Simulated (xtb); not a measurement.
The multiplicity was assumed; other spin states weren't computed.

Species: Sb4O6 (charge 0, multiplicity 1).

Task: Give a relaxed geometry from GFN2-xTB (xtb).

Result: the end point of this relaxation.
Z-matrix (Å, degrees):
```
O
Sb 1 1.9390
O 2 1.9392 1 98.64
Sb 3 1.9392 2 128.28 1 50.09
O 4 1.9392 3 98.64 2 -50.09
Sb 5 1.9392 4 128.28 3 50.09
O 6 1.9390 5 98.64 4 50.09
O 4 1.9392 3 98.64 2 50.09
Sb 8 1.9392 4 128.28 3 -50.09
O 9 1.9391 8 98.64 4 50.09
```
